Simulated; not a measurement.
The numbers below are computed, except where a source is named.
Pa62+, 29 electrons, occupied as [Ar] 3d10 4s1. Code: a radial shooting solver on a logarithmic mesh with Libxc functionals. Model: scalar-relativistic Kohn-Sham, r2SCAN, spin-polarised, spherical densities, finite nucleus; open shells are filled with parallel spins first (spin-orbit coupling, left out, can overturn this in heavy ions); meta-GGA in the generalised Kohn-Sham scheme; Fermi nuclear charge, rms radius 5.6995 fm.

Normalised radial functions P(r) = r R(r), r in bohr:

| r | 3s down | 3p up | 3p down |
|---|---|---|---|
| 0.001585 | 0.7375 | 0.0431 | 0.0431 |
| 0.002254 | 0.8869 | 0.0755 | 0.0755 |
| 0.003205 | 1.0266 | 0.1312 | 0.1312 |
| 0.004557 | 1.1194 | 0.2253 | 0.2253 |
| 0.006479 | 1.1037 | 0.3792 | 0.3792 |
| 0.009213 | 0.8949 | 0.6173 | 0.6174 |
| 0.0131 | 0.4089 | 0.9534 | 0.9536 |
| 0.01863 | -0.3679 | 1.3548 | 1.3549 |
| 0.0267 | -1.2698 | 1.6845 | 1.6847 |
| 0.03796 | -1.7504 | 1.6192 | 1.6193 |
| 0.05398 | -1.1701 | 0.7956 | 0.7957 |
| 0.07676 | 0.6216 | -0.8229 | -0.8229 |
| 0.1091 | 2.5200 | -2.4379 | -2.4382 |
| 0.1552 | 2.8480 | -2.7736 | -2.7744 |
| 0.2207 | 1.5722 | -1.6650 | -1.6648 |
| 0.3138 | 0.3891 | -0.4788 | -0.4766 |
| 0.4461 | 0.0336 | -0.0525 | -0.0510 |
| 0.6344 | 0.0007 | -0.0015 | -0.0014 |
| 0.902 | 0.0000 | 0.0000 | 0.0000 |

3s down: eigenvalue -8907.1 eV, 2 radial nodes at r = 0.0160, 0.0691 bohr, <r> = 0.147 bohr, 90 % of the charge inside 0.216 bohr. 3p up: eigenvalue -7921.3 eV, 1 radial node at r = 0.0652 bohr, <r> = 0.150 bohr, 90 % of the charge inside 0.224 bohr. 3p down: eigenvalue -7919.1 eV, 1 radial node at r = 0.0652 bohr, <r> = 0.150 bohr, 90 % of the charge inside 0.224 bohr.

The calculation behind this took 0.14 s of wall time on one thread (processor not recorded).
